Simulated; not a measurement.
The numbers below are computed, except where a source is named.
Neutral roentgenium, configuration [Rn] 5f14 6d10 7p1 (a chosen configuration; the ground configuration is not known). Level of theory: scalar-relativistic Kohn-Sham, SCAN, spin-unpolarised, spherical densities, finite nucleus; meta-GGA in the generalised Kohn-Sham scheme; Fermi nuclear charge, rms radius 6.05 fm (estimated from 0.836 A^(1/3) + 0.57 fm) (a radial shooting solver on a logarithmic mesh with Libxc functionals).

Unscreened Slater integrals over Kohn-Sham orbitals (eV).

F0(7p,7p): 5.5046
F2(7p,7p): 2.8100
F0(7p,6d): 7.0424
F2(7p,6d): 2.0992
G1(7p,6d): 1.1040
G3(7p,6d): 0.80626
F0(7p,6p): 7.2656
F2(7p,6p): 1.2993
G0(7p,6p): 0.18189
G2(7p,6p): 0.25099
F0(7p,5f): 7.4181
F2(7p,5f): 0.71712
G2(7p,5f): 0.14788
G4(7p,5f): 0.13317
F0(6d,6d): 13.614
F2(6d,6d): 7.1197
F4(6d,6d): 4.7215
F0(6d,6p): 15.931
F2(6d,6p): 7.6362
G1(6d,6p): 8.4651
G3(6d,6p): 5.3152
F0(6d,5f): 17.296
F2(6d,5f): 4.9271
F4(6d,5f): 2.4105
G1(6d,5f): 1.6387
G3(6d,5f): 1.4686
G5(6d,5f): 1.1842
F0(6p,6p): 20.340
F2(6p,6p): 11.172
F0(6p,5f): 23.894
F2(6p,5f): 9.6236
G2(6p,5f): 4.6335
G4(6p,5f): 3.6895
F0(5f,5f): 33.665
F2(5f,5f): 17.154
F4(5f,5f): 11.441
F6(5f,5f): 8.5051

Derived for the open shells (J is the average intra-shell exchange parameter used in DFT+U). 7p: J = F2/5 = 0.5620 eV.

Run time: the calculation behind this took 0.21 s (wall time) on one thread (processor not recorded).
